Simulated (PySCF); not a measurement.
Input for PySCF (propen-2-yl radical, C3H5, with one C–H bond of the CH2 group stretched to 1.6 times its normal length):
```python
from pyscf import gto, scf, dft

mol = gto.M(
    atom='''
C     1.313529    0.256226   -0.021927
C     0.025909    0.374083   -0.010223
H     1.837879   -0.703925   -0.002493
H     2.364744    1.627640   -0.070420
C    -1.206401   -0.398851    0.024477
H    -1.008352   -1.478408    0.050837
H    -1.788968   -0.136455    0.908191
H    -1.809314   -0.183320   -0.858262
''',
    basis='3-21g',
    charge=0,
    spin=1,
    verbose=4,
)

mf = dft.UKS(mol)
mf.xc = 'camb3lyp'
mf.kernel()
mf.analyze()
```

Problem. Estimate the <S^2> that CAMB3LYP/3-21G (PySCF) returns for this input.

Solution. 0.816

Problem. What total energy does CAMB3LYP/3-21G give?

Solution. -232.837943 Ry

Problem. What HOMO energy does CAMB3LYP/3-21G give?

Solution. -7.30 eV

Problem. Estimate the number of basis functions that CAMB3LYP/3-21G returns for this input.

Solution. 37

Problem. Give the nuclear repulsion energy at the level CAMB3LYP/3-21G.

Solution. 62.5940 Eh

Problem. Give the dipole moment at the level CAMB3LYP/3-21G.

Solution. 1.58 D

These values belong to the state on which the SCF converged, which isn't shown to be the lowest.
